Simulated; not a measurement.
Program: an electronic-structure code. Geometries: PBE0-D4/def2-TZVP. ΔE: electronic, gas phase. CCSD(T)/CBS is the MP2 limit (def2-TZVPP, def2-QZVPP) plus CCSD(T) − MP2 in def2-TZVPP, frozen cores. This one scheme is used for every species, atoms too. For atomizations the MP2-based limit and the directly extrapolated one differ by several kJ/mol either way, and by 10 to 25 for some Ge, Se and Sn compounds, so smaller differences from it don't rank the levels. Functionals use def2-TZVPP. B3LYP here is the variant with VWN-RPA as its local correlation; programs differ in this. HSE06 is defined as in plane-wave codes. No spin–orbit coupling; open shells (•) take unrestricted orbitals. Spin–orbit coupling would lower the free atoms: a little for C, O, Si.

Reaction (atomization): `C1O[SiH2][SiH2][SiH2]1` → C• + 8 H• + O• + 3 Si•

`C1O[SiH2][SiH2][SiH2]1`:

```xyz
13

C     0.130   -0.591   -1.457
O    -0.972    0.288   -1.271
Si   -0.915    1.480   -0.117
Si    0.204    0.392    1.641
Si    0.635   -1.406    0.204
H     0.987   -0.056   -1.887
H    -0.171   -1.345   -2.188
H    -0.135    2.653   -0.607
H    -2.317    1.896    0.128
H    -0.653    0.041    2.802
H     1.430    1.093    2.107
H    -0.265   -2.555    0.494
H     2.042   -1.890    0.151
```

| level | ΔE (kcal/mol) |
| --- | --- |
| B3LYP-D4 | 1038.1 |
| HSE06-D4 | 1035.1 |
| PBE0 | 1027.3 |
| r2SCAN0 | 1028.6 |
| BHLYP | 1008.0 |
| CAM-B3LYP | 1035.1 |
| HF/def2-SVP | 762.9 |
| MP2/CBS(def2) | 1045.8 |

What does CCSD(T)/CBS give? (Estimate.)

The calculation gave: +1041.9 kcal/mol. The listed levels differ from it by -3.8, -6.8, -14.6, -13.3, -33.9, -6.8, -279.0, 3.9 kcal/mol.

What do rigid-rotor, harmonic-oscillator terms from PBE0-D4/def2-TZVP frequencies (298.15 K, 1 bar) make of the CCSD(T)/CBS value? (Estimate.)

The calculation gave: ΔZPE = -52.5 kcal/mol, ΔH = +1003.2 kcal/mol, ΔS = 1386 J/(mol·K), ΔG = +904.5 kcal/mol. Open shells count their whole term as degenerate.

Largest T1 diagnostic among the species: 0.014.

From PBE to PBE0 (25 % exact exchange), in def2-TZVPP and without D4, ΔE moves by −8.2 kcal/mol: exact exchange takes away binding that semilocal exchange gives to molecules. Leaving LDA and LC-ωPBE aside and taking each functional with its dispersion term where it has one, the values, not all of them listed here, spread over 30.3 kcal/mol, from BHLYP-D4 to ωB97X-V. LDA lies +135.9 kcal/mol from PBE without D4, its usual overbinding. In def2-TZVPP, CCSD(T) changes the Hartree–Fock value by +244.2 kcal/mol (the triples alone add +13.2 kcal/mol) and MP2 changes it by +248.1 kcal/mol; breaking electron pairs costs correlation energy, which Hartree–Fock lacks.

Wall-clock times of runs on species here (13 atoms): LC-wPBE/def2-TZVPP single point, 3.4 s; BHLYP-D4/def2-TZVPP single point, 6.5 s; B3LYP-D4/def2-TZVPP single point, 8.5 s; wB97X-V/def2-TZVPP single point, 9.5 s; PBE0-D4/def2-TZVP relaxation, 47 s; PBE0-D4/def2-TZVP vibrational analysis, 4.6 min. They ran on 4 threads of Intel Xeon Platinum 8375C. The hosts were shared with other jobs. The program was a development build.
